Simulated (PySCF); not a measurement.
Compound: GeBr2.
SMILES: `[Br][Ge][Br]`

The closed-shell ground state was solved at several levels (PySCF, density fitting, gas phase). Isolated species at its PBE0-D3(BJ)/def2-SVP geometry, gas phase. Relativistic effects, spin–orbit coupling among them, are left out although an element past zinc is present.

```tsv
level	basis functions	HOMO (eV)	LUMO (eV)	gap (eV)	dipole (D)
PBE0/pcSseg-1 (pcSseg-2 on Ge)	145	-7.82	-3.20	4.62	1.87
B3LYP/pcSseg-1 (pcSseg-2 on Ge)	145	-7.57	-3.34	4.23	1.87
PBE/pcSseg-1 (pcSseg-2 on Ge)	145	-6.73	-3.85	2.88	1.65
```

Question: Estimate the row for B3LYP/def2-SVPD, a basis of 120 functions; the other rows only guide the guess.

Answer: HOMO -7.70 eV, LUMO -3.48 eV, gap 4.22 eV, dipole 1.87 D.

Question: Over all these levels, which gives the widest orbital gap and which the narrowest?

Answer: PBE0/pcSseg-1 (pcSseg-2 on Ge) (global hybrid, 25 % exact exchange) has the widest, 4.62 eV, and PBE/pcSseg-1 (pcSseg-2 on Ge) (GGA) the narrowest, 2.88 eV. The two share the basis. From the narrowest to the widest the HOMO moves by -1.09 eV and the LUMO by +0.65 eV.

Question: In the pcSseg-1 (pcSseg-2 on Ge) basis, how does the gap go with the fixed share of exact exchange?

Answer: PBE (0 %) 2.88 eV; B3LYP (20 %) 4.23 eV; PBE0 (25 %) 4.62 eV. Each rise in the share widens the gap here.

Question: How far do the dipole and the HOMO energy spread over the levels?

Answer: The dipole runs from 1.65 to 1.87 D (mean 1.81 D) and the HOMO from -7.82 to -6.73 eV.

Wall time of the runs with 3 atoms in the input: B3LYP/pcSseg-1 Ge:pcSseg-2 NMR shielding, 12 s; PBE0/pcSseg-1 Ge:pcSseg-2 NMR shielding, 14 s; PBE/pcSseg-1 Ge:pcSseg-2 NMR shielding, 14 s; TDDFT B3LYP/def2-SVPD, 38 s. They ran on one thread (processor not recorded). The times give a sense of scale, and aren't a controlled comparison.
